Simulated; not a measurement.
Program: an electronic-structure code.

The input (input.yaml):

```yaml
crystal:
  periodic: [false, false, false]
  atoms:
    - { symbol: B, position_ang: [-0.042992, -0.160821, -0.093011] }
    - { symbol: F, position_ang: [-0.061109, -0.592162, 1.203405] }
    - { symbol: C, position_ang: [1.353371, 0.067567, -0.814288] }
    - { symbol: H, position_ang: [1.930777, -0.874977, -0.850598] }
    - { symbol: H, position_ang: [1.265876, 0.44649, -1.847094] }
    - { symbol: H, position_ang: [1.974588, 0.783055, -0.244458] }
    - { symbol: "N", position_ang: [-1.293666, 0.055411, -0.719724] }
    - { symbol: H, position_ang: [-2.181003, -0.098866, -0.245276] }
    - { symbol: H, position_ang: [-1.385643, 0.374202, -1.679755] }
basis:
  gaussian: { orbitals: "6-31G*" }
hamiltonian:
  xc: revpbe
md:
  timestep: 0.25
  n_steps: 25
  ensemble: nve
  temperature: 400.0
  initial_velocities: maxwell_boltzmann
  seed: 361807
  friction: 0.02
  temperature_schedule: [{ n_steps: 10, end_temperature: 100.0 }]
```

Launched with:

```bash
$ dft run input.yaml --threads 1 --pin off --max-ram 2048MiB --backend cpu --events-out ev --progress --plain --runs-dir out
```

Problem. Does this input run?

Solution. The program refused the input.

```
Error: invalid value for `md.friction`: only applies to ensemble: nvt_langevin or npt_langevin — drop it or switch ensemble
```

Cost: the revPBE/6-31G* dynamics run behind this (9 atoms in its input) lasted 0.03 s of wall time on one thread of Arm Neoverse V1. The host was shared, and the program was a development build.
